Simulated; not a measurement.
Computed with an electronic-structure code on PBE0-D4/def2-TZVP structures; ΔE is electronic, products minus reactants. CCSD(T)/CBS adds triple-zeta CCSD(T) − MP2 to the extrapolated MP2 energy (def2 sets, frozen cores). Functionals use def2-TZVPP. Elements past krypton have def2 core potentials. For I, Sn outer-core shells are correlated without core-valence functions, which leaves a few kJ/mol of doubt a bond. Each species was taken in one conformer, which may not be the lowest.

Consider the formal exchange of groups at the Sn–O bond: `[OH][SnH]([F])[F]` + `CC(F)I` → `[F][SnH]([F])[I]` + `CC(O)F`.

```json
{"species": "`[OH][SnH]([F])[F]`", "CAM-B3LYP energy (Eh)": "-490.53892"}
{"species": "`CC(F)I`", "CAM-B3LYP energy (Eh)": "-476.17803"}
{"species": "`[F][SnH]([F])[I]`", "CAM-B3LYP energy (Eh)": "-712.43734"}
{"species": "`CC(O)F`", "CAM-B3LYP energy (Eh)": "-254.31543"}
```

Problem. Work out ΔE.

Solution. ΔE = (-712.43734) + (-254.31543) − (-490.53892) − (-476.17803) = -0.03582 Eh = -94.0 kJ/mol. CCSD(T)/CBS gives -84.9 kJ/mol.

Largest T1 diagnostic among the species: 0.015.

From BLYP to BHLYP (50 % exact exchange), in def2-TZVPP and without D4, ΔE moves by −19.8 kJ/mol. Leaving LDA and LC-ωPBE aside and taking each functional with its dispersion term where it has one, the values, not all of them listed here, spread over 23.6 kJ/mol, from BHLYP-D4 to BLYP-D4. LDA lies −8.6 kJ/mol from PBE without D4.

Wall times of runs on species here (5 to 9 atoms): BLYP-D4/def2-TZVPP single point (4 runs), 1.6 to 8 s each on 2 threads; CCSD(T)/def2-TZVPP single point (4 runs), 2.4 s to 3.1 min each on 2 threads, plus one NVIDIA H100 GPU for one of the runs. They ran on AMD EPYC 7R13 or Intel Xeon at 2.5 GHz (where recorded). Some hosts and some GPUs were shared with other jobs. The program was a development build.
